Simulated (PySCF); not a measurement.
C2H8FNSi, SMILES C[C@@H](N)[SiH2]F. Atoms are numbered in the order given.

```xyz
13

C      1.4818     1.2273     0.8175
C      0.8867     0.0274     0.0909
N      0.8107    -1.1182     0.9847
Si    -0.8729     0.4102    -0.4551
F     -1.5171    -0.9844    -1.0131
H      0.8989     1.4665     1.7208
H      2.5152     1.0149     1.1409
H      1.5210     2.1204     0.1740
H      1.4925    -0.1519    -0.8268
H      0.4312    -1.9301     0.5016
H      1.7372    -1.3796     1.3202
H     -1.7076     0.8760     0.6868
H     -0.8998     1.3999    -1.5719
```
Charge 0, spin multiplicity 1.

Coordinates come from a PBE0-D3(BJ)/def2-SVP optimisation. The structure was generated by enumeration; whether it is a known compound was not checked. The values are those of a single conformer.

Two levels are set side by side: PBE/pcSseg-1 (PySCF) and HF/pcSseg-1 (PySCF). GIAO shifts against CFCl3 (¹⁹F), NH3 (¹⁵N), TMS (²⁹Si), TMS (¹H), TMS (¹³C) at the same level; non-relativistic, no solvent, atoms listed together averaged. Differences are taken from unrounded values.

```csv
quantity,HF
δ(¹³C) of C1 (ppm),17.6
δ(¹³C) of C2 (ppm),30.1
δ(¹⁵N) of N3 (ppm),29.0
δ(²⁹Si) of Si4 (ppm),0.2
δ(¹⁹F) of F5 (ppm),-179.4
δ(¹H) of H9 (ppm),2.39
"δ(¹H) of H12, H13 (ppm)",4.66
```

Problem. What does PBE give, and how far is it from HF? (An estimate is asked for; the answer gives what the named calculation found.)

Solution. 
| quantity | PBE | PBE minus HF |
|---|---|---|
| δ(¹³C) of C1 (ppm) | 18.0 | 0.4 |
| δ(¹³C) of C2 (ppm) | 41.8 | 11.7 |
| δ(¹⁵N) of N3 (ppm) | 48.4 | 19.4 |
| δ(²⁹Si) of Si4 (ppm) | 12.5 | 12.3 |
| δ(¹⁹F) of F5 (ppm) | -252.5 | -73.0 |
| δ(¹H) of H9 (ppm) | 3.43 | 1.03 |
| δ(¹H) of H12, H13 (ppm) | 5.29 | 0.63 |

Rough cost on one machine, each run with all the roots and properties that it gave: HF against PBE within a factor of 2.
